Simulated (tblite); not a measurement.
H$_{2}$ClSi, charge +1, singlet, at a GFN2-xTB geometry (a state made from the parent by changing its charge); GFN1-xTB with ALPB(water) run with tblite.

Input for tblite:
```
$ tblite run mol.xyz --method gfn1 --charge 1 --spin 0 --alpb water --json tblite.json --no-restart

# file mol.xyz
4

Si    -0.94269567     0.01012546    -0.02707879
Cl     0.98099277    -0.01053681     0.02817887
H     -1.72598901     1.23865864    -0.06654742
H     -1.75314884    -1.20128934    -0.03339030
```

### Question
Predict the main parts of the log of this tblite run.

### Answer

```
xTB calculator
 | screened Coulomb repulsion
 | Coulomb electrostatics
 |  * isotropic Klopman-Ohno-Mataga-Nishimoto electrostatics
 |  * onsite third-order electrostatics
 | DFT-D3(BJ) dispersion correction
 | Interactions (3)
 | [1] alpb/gbsa reaction field model
 | [2] cds contribution to solvation
 | [3] empirical free energy shift and standard state/solvent correction

halogen bonding energy    0.0000000000000E+00 Eh
repulsion energy          4.4742275149574E-02 Eh
dispersion energy        -9.3280593557904E-04 Eh
interaction energy        4.2208770095398E-04 Eh
number of electrons       1.2000000000000E+01 e
integral cutoff           2.8146159136829E+01 bohr

------------------------------------------------------------
  cycle        total energy    energy error   density error
------------------------------------------------------------
      1     -6.820266776841  -6.8644983E+00   3.9229226E-01
      2     -6.830946774270  -1.0679997E-02   2.0178191E-01
      3     -6.832493580093  -1.5468058E-03   2.7062837E-02
      4     -6.832598114508  -1.0453442E-04   1.1166709E-02
      5     -6.832402515078   1.9559943E-04   1.4431452E-02
      6     -6.832402066532   4.4854635E-07   1.4443188E-02
      7     -6.832666442763  -2.6437623E-04   9.6402314E-04
      8     -6.832667618444  -1.1756811E-06   4.7667598E-05
      9     -6.832667620511  -2.0667086E-09   1.5850504E-05
------------------------------------------------------------

electronic energy        -6.8768991774260E+00 Eh
total energy             -6.8326676205110E+00 Eh

Post processing:
 | Mayer-Wiberg bond orders

[Info] JSON dump of results written to 'tblite.json'
```
